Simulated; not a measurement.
Results of a calculation; reference values are marked as such.
Species: C II. Configuration: [He] 2s2 3d1 (not the ground configuration).

Code: a radial shooting solver on a logarithmic mesh with Libxc functionals. Model: Dirac Kohn-Sham, RPBE, spin-unpolarised, spherical densities, finite nucleus; open shells fill j = l - 1/2 first; Fermi nuclear charge, rms radius 2.4702 fm.

Energy parts (hartree):
total: -36.78361
kinetic: 36.72503
electron-nucleus: -82.07053
Hartree: 13.10051
exchange-correlation: -4.53862

Orbitals (lengths in bohr, moments of r in powers of bohr; r(max) is where P^2 peaks):
| orbital | occ. | eigenvalue (hartree) | <r^2> | <r> | r(max) | <r^4> |
|---|---|---|---|---|---|---|
| 1s1/2 | 2 | -11.11098 | 0.09836 | 0.2696 | 0.1738 | 0.02551 |
| 2s1/2 | 2 | -1.24998 | 2.214 | 1.370 | 1.130 | 8.669 |
| 3d3/2 | 1 | -0.16174 | 27.76 | 4.878 | 4.262 | 1313 |
| 3d5/2 | 0 | -0.16173 | 27.76 | 4.879 | 4.262 | 1313 |

The highest occupied level is 3d3/2 at -4.401 eV. The density falls to 0.001 e/bohr^3 at r = 4.17 bohr. Summed over all electrons, <r^2> = 32.38 bohr^2, which gives a Langevin (diamagnetic) susceptibility term of -25.6 x 10^-6 cm^3/mol.

The run behind this needed 0.06 s of wall time on one thread (processor not recorded).
